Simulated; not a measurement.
All-electron atom: Ca3+ in [Ne] 3s2 3p5. All-electron calculation, non-relativistic Kohn-Sham, r2SCAN, spin-unpolarised, spherical densities, point nucleus; meta-GGA in the generalised Kohn-Sham scheme. Program: a radial shooting solver on a logarithmic mesh with Libxc functionals.

Local quantities along the radius. ELF = 1/(1 + alpha^2) is the electron localisation function; alpha = (tau - tau_W)/tau_unif compares the Pauli kinetic energy density with that of the uniform gas.

r (bohr)    ELF    alpha
0.002842  1.000  0.01236
0.003256  1.000  0.01264
0.003701  1.000  0.01294
0.004207  1.000  0.01330
0.004819  1.000  0.01375
0.005477  1.000  0.01424
0.006225  1.000  0.01483
0.007132  1.000  0.01557
0.008106  1.000  0.01641
0.009213  1.000  0.01743
0.01056   1.000  0.01874
0.012     1.000  0.02027
0.01374   1.000  0.02229
0.01562   0.999  0.02470
0.01775   0.999  0.02775
0.02034   0.999  0.03197
0.02312   0.999  0.03722
0.02628   0.998  0.04426
0.0301    0.997  0.05459
0.03421   0.995  0.06834
0.03889   0.992  0.08812
0.04455   0.986   0.1196
0.05063   0.973   0.1651
0.05755   0.947   0.2358
0.06593   0.887   0.3561
0.07494   0.777   0.5359
0.08517   0.606   0.8056
0.09758   0.414    1.190
0.1109    0.294    1.551
0.126     0.252    1.723
0.1444    0.288    1.571
0.1641    0.398    1.231
0.188     0.564   0.8787
0.2137    0.705   0.6468
0.2429    0.796   0.5066
0.2783    0.844   0.4302
0.3163    0.855   0.4118
0.3595    0.830   0.4528
0.4118    0.724   0.6170
0.4681    0.480    1.041
0.532     0.204    1.972
0.6095    0.104    2.943
0.6927    0.151    2.373
0.7873    0.395    1.238
0.902     0.716   0.6292
1.025     0.845   0.4283
1.165     0.879   0.3704
1.335     0.872   0.3827
1.517     0.833   0.4476
1.724     0.748   0.5799
1.976     0.580   0.8517
2.245     0.349    1.366
2.572     0.132    2.562
2.924     0.035    5.260
3.323     0.007    12.31
3.807     0.001    35.68
4.327     0.000    115.3

On this mesh the ELF has minima near r = 0.13, 0.61 bohr, which separate the shells, and maxima near 0.32 (0.85), 1.2 (0.88).

Timing: the run behind this needed 0.06 s on one thread (processor not recorded).
